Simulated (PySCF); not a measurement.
Geometries of 2 isomers of C2H3BrCuN (singlet state), from PySCF 2.14.0, PBE0-D3(BJ)/def2-SVP geometry optimisation, gas phase. One conformer each, no zero-point energy, no frequencies.

Task: Which is lower in electronic energy at this level?
A.
```xyz
8
angstrom
Cu     0.014    0.098   -2.675
C      0.016    0.017   -0.845
N      0.021   -0.029    0.319
C      0.020   -0.085    1.724
H      0.298    0.895    2.137
H      0.743   -0.838    2.069
H     -0.982   -0.356    2.086
Br     0.010    0.211   -4.900
```
B.
```xyz
8
angstrom
Cu    -0.012    0.084   -2.707
N      0.015    0.006   -0.855
C      0.027   -0.028    0.300
C      0.038   -0.073    1.746
H      0.295    0.917    2.150
H      0.779   -0.807    2.093
H     -0.955   -0.364    2.118
Br    -0.048    0.178   -4.927
```

Result: B. That is Cu(NCMe)Br (`CC#[N]->[Cu][Br]`), 12.2 kcal/mol below the other.

```json
{"SMILES": "CC#[N]->[Cu][Br]", "atoms numbered as above": "–", "E (Eh)": "-4346.18092", "relative (kcal/mol)": "0.0", "relative (kJ/mol)": "0.0", "dipole (D)": "11.24"}
{"SMILES": "C[N+]#[C-]->[Cu][Br]", "atoms numbered as above": "–", "E (Eh)": "-4346.16144", "relative (kcal/mol)": "12.2", "relative (kJ/mol)": "51.1", "dipole (D)": "10.39"}
```

Run times: of two timed runs behind this (PBE0-D3(BJ)/def2-SVP geometry optimisation; inputs of 8 atoms), the shorter needed 74 s of wall time and the longer 2.5 min, on one thread of Arm Neoverse N1 or Intel Xeon Platinum 8488C. The hosts were shared with other jobs.
